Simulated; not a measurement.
Geometry (Å), basis def2-TZVPD:
```xyz
3

Hg     0.00000     0.00000     0.00000
Cl     0.00000     0.00000     2.27953
Cl     0.00000     0.00000    -2.27953
```

Output of a run of the program:

```
WARN dft: RAYON_NUM_THREADS=1 ignored (pool sized by the plan → 1); use --threads N
Functional definition: PBE-QIDH
integrals: 0.15 GiB planned
917 factors; integrals over basis functions are off by at most 8.0e-4 eV
mean field: 0.91 GiB planned
mean field evaluation 1: about -29184.1106 eV, gradient 2.3e1 eV
mean field evaluation 2: about -29184.3787 eV, gradient 2.3e1 eV
mean field evaluation 4: about -29187.0160 eV, gradient 1.7e0 eV
mean field evaluation 8: about -29187.0503 eV, gradient 2.2e-1 eV
mean field evaluation 16: about -29187.0510 eV, gradient 7.4e-4 eV
mean field evaluation 32: about -29187.3082 eV, gradient 2.5e-1 eV
mean field -29187.31380576 eV, -1072.6139984900 hartree, gradient 1.7e-6 eV, S^2 0.758391; 4 other end points of the search recorded, 0 dependent functions left out
14 core orbitals not correlated
reference -29187.31382429 eV, -1072.6139991707 hartree; 13, 12 occupied and 111, 112 virtual orbitals, 917 factors
second order -20.27715730 eV of doubles, -0.00000000 eV of singles
Total energy: -29194.07287672 eV, -1072.8623897662 hartree
```

### Question
Write an input that produces this run.

### Answer
This is not unique; one that fits is 
Input:
```yaml
crystal:
  periodic: [false, false, false]
  atoms:
    - {symbol: Hg, position_ang: [0.00000000, 0.00000000, 0.00000000]}
    - {symbol: Cl, position_ang: [0.00000000, 0.00000000, 2.27953453]}
    - {symbol: Cl, position_ang: [-0.00000000, -0.00000000, -2.27953453]}
basis:
  gaussian:
    orbitals: def2-TZVPD
hamiltonian:
  xc: {name: PBE-QIDH}
total_charge: 1
magnetization: {spin_polarized: true, initial_magnetization: 1}
correlation: {electrons: outside_noble_gas}
```
